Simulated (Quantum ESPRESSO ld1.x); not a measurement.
Problem. All-electron atom: the uranium ion U2+ in [Rn] 5f4. All-electron calculation, Dirac Kohn-Sham, PBEsol, spin-unpolarised, spherical densities, point nucleus; open shells fill j = l - 1/2 first. Program: ld1.x of Quantum ESPRESSO 7.5.

Spin-orbit splittings of the eigenvalues, e(l+1/2) - e(l-1/2), with zeta = 2 splitting/(2l+1) and mean radii in bohr:

| shell | occ. | splitting (eV) | zeta (eV) | <r> j=l-1/2 | <r> j=l+1/2 |
|---|---|---|---|---|---|
| 2p | 6 | 3828 | 2552 | 0.04577 | 0.05600 |
| 3p | 6 | 882.0 | 588.0 | 0.1383 | 0.1567 |
| 3d | 10 | 178.9 | 71.55 | 0.1351 | 0.1405 |
| 4p | 6 | 230.0 | 153.3 | 0.3184 | 0.3550 |
| 4d | 10 | 42.28 | 16.91 | 0.3517 | 0.3627 |
| 4f | 14 | 11.01 | 3.146 | 0.3521 | 0.3576 |
| 5p | 6 | 54.39 | 36.26 | 0.6953 | 0.7751 |
| 5d | 10 | 8.012 | 3.205 | 0.8711 | 0.8999 |
| 5f | 4 | ? | ? | 1.529 | 1.583 |
| 6p | 6 | 8.534 | 5.689 | 1.671 | 1.910 |

Estimate the 5f splitting.

Solution. 0.7640 eV (zeta = 0.2183 eV).

Run time: the calculation behind this took 0.92 s of wall time on one thread (processor not recorded).
